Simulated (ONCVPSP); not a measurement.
## Scattering properties, ONCV potential for praseodymium (Pr)

```json
{
 "Element": "Pr (Z = 59)",
 "Generator": "ONCVPSP 4.0.1",
 "Type": "optimised norm-conserving Vanderbilt (ONCV)",
 "Functional": "PBE",
 "Relativity": "fully relativistic",
 "Frozen core": "[Kr] 4d10",
 "Valence charge": "13",
 "Reference configuration": "4f3 5s2 5p6 6s2",
 "Partial waves": "5s+6s: rc 2.25 bohr, ncon 4, nbas 8, qcut 6 1/bohr, 2 projectors; 5p: rc 2.20 bohr, ncon 4, nbas 9, qcut 5.2 1/bohr, 2 projectors, debl 0.5 Ha; d scattering state at 0.03 Ha: rc 1.80 bohr, ncon 4, nbas 7, qcut 4.6 1/bohr, local; 4f: rc 1.80 bohr, ncon 4, nbas 8, qcut 10.4 1/bohr, 1 projector",
 "Local potential": "the d channel",
 "Core correction": "Teter function, fcfact 5.5, rcfact 1.35"
}
```

Open shells are filled in proportion to 2j + 1.

In the p channel the program set the typed energies aside and used -0.758, 0.250 Ha (j = l + 1/2; the other j can differ). In the d channel the program set the typed energies aside and used 0.050 Ha (j = l + 1/2; the other j can differ).

The phase is arctan(r·R′/R) of the radial function R(r), unwrapped; energies in Ha, scanned from -3 to 5 Ha. A pole is an energy at which the radial function vanishes at the test radius. The pseudo phase is shifted by a multiple of π to meet the all-electron one at the reference energy, and phase errors are pseudo minus all-electron; the curves can meet again beyond the range given. Levels narrower than the energy grid can be missing from the lists of poles.

```
channel  radius (bohr)  reference energy (Ha)  poles, all-electron  poles, pseudo  unbroken range about the reference energy with phases within 0.05 rad  phase error 1 Ha above the reference energy (rad)
      s           2.28                  -0.13          -1.10, 4.10    -1.10, 4.00                                                        the whole range                                             -0.002
   p3/2           2.24                  -0.76                -0.08          -0.08                                                        the whole range                                             +0.000
   p1/2           2.24                  -0.86                -0.28    -0.28, 4.77                                                        the whole range                                             -0.000
   d5/2           1.83                   0.05                 2.95           2.63                                                              below 3.4                                             -0.016
   d3/2           1.83                   0.05                 2.87           2.63                                                              below 3.6                                             +0.000
   f7/2           1.83                  -0.04                 0.26           0.29                                                            -0.2 to 0.4                                             +0.156
   f5/2           1.83                  -0.05                 0.24           0.27                                                            -0.2 to 0.4                                             +0.159
```

Phases in the s channel:

```tsv
E (Ha)	all-electron	pseudo
-2.98	1.259	1.259
-2.54	1.167	1.167
-2.10	0.891	0.891
-1.66	-0.756	-0.756
-1.22	-1.506	-1.506
-0.78	-1.683	-1.683
-0.34	-1.804	-1.804
0.10	-1.959	-1.959
0.54	-2.282	-2.282
0.98	-3.199	-3.201
1.42	-4.087	-4.090
1.86	-4.388	-4.391
2.30	-4.518	-4.521
2.74	-4.592	-4.595
3.18	-4.641	-4.644
3.62	-4.678	-4.683
4.06	-4.710	-4.716
4.50	-4.739	-4.749
4.94	-4.769	-4.786
```

Cost: the ONCVPSP run behind this took 8 s (wall time) on one thread (processor not recorded).
